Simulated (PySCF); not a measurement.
Spectrum to structure. Computed with PySCF 2.14.0, density-fitted response routines, TDDFT CAM-B3LYP/def2-SVPD, vertical, gas phase, core orbitals frozen in the response. Geometries: PBE0-D3(BJ)/def2-SVP, one conformer each.

```tsv
state	E (eV)	f	main configurations (H = HOMO, L = LUMO)
S1	6.23	0.0001	H→L (96%)
S2	8.08	0.118	H-1→L (94%)
S3	8.59	0.029	H→L+1 (89%)
S4	8.85	0.011	H-3→L (39%), H-5→L (35%), H-6→L (13%)
S5	9.16	0.059	H-1→L+1 (87%)
S6	9.37	0.045	H→L+2 (64%), H→L+4 (16%)
```

Orbital energies (eV): HOMO-3 -12.44, HOMO-2 -12.12, HOMO-1 -10.81, HOMO -10.22, LUMO 0.38, LUMO+1 1.10, LUMO+2 1.80.

Question: Which candidate is it?
A. `C=COC(C)=O`
B. `COB(OC)OC`
C. `BOC(C)(C)F`
D. `CCB(F)OC`
E. `FC[Si@@H]1CCCO1`

Answer: C. Its S1 lies at 6.23 eV; the nearest of the others has S1 at 5.85 eV. S1 is HOMO→LUMO (96%). Löwdin shares by element: HOMO hydrogen 32% or more, oxygen 29%, boron 28%; LUMO boron 47%, hydrogen 22% or more, oxygen 22%. At the same level the other candidates give, for their lowest levels:
- `COB(OC)OC`: 7.64 eV (f 0.000 summed over 2 states); 8.53 eV (f 0.057); 8.60 eV (f 0.003); 8.61 eV (f 0.004); 8.81 eV (f 0.001 summed over 2 states); T1 7.51 eV; HOMO -9.66, LUMO 0.94 eV
- `CCB(F)OC`: 8.39 eV (f 0.012); 8.42 eV (f 0.005); 8.58 eV (f 0.005); 8.86 eV (f 0.001); 8.98 eV (f 0.001); HOMO -10.40, LUMO 0.94 eV
- `C=COC(C)=O`: 5.85 eV (f 0.001); 6.53 eV (f 0.434); 7.16 eV (f 0.047); 7.71 eV (f 0.095); 7.88 eV (f 0.003); T1 4.17 eV; HOMO -8.75, LUMO 0.59 eV
- `FC[Si@@H]1CCCO1`: 6.97 eV (f 0.004); 7.59 eV (f 0.005); 7.84 eV (f 0.023); 7.99 eV (f 0.081); 8.23 eV (f 0.015); T1 6.58 eV; HOMO -9.26, LUMO 1.15 eV

The values belong to the conformer `[BH2:1][O:2][C:3]([CH3:4])([CH3:5])[F:6]`: B1–O2–C3–C4 -65°.
Triplets come from the Tamm–Dancoff approximation.

Cost: 5 timed runs behind this (TDDFT CAM-B3LYP/def2-SVPD; inputs of 12 to 16 atoms) needed 68 s to 6.3 min of wall time each (median 81 s), on one thread of AMD EPYC 7R43 (where recorded). Some hosts were shared with other jobs, which can slow a run.
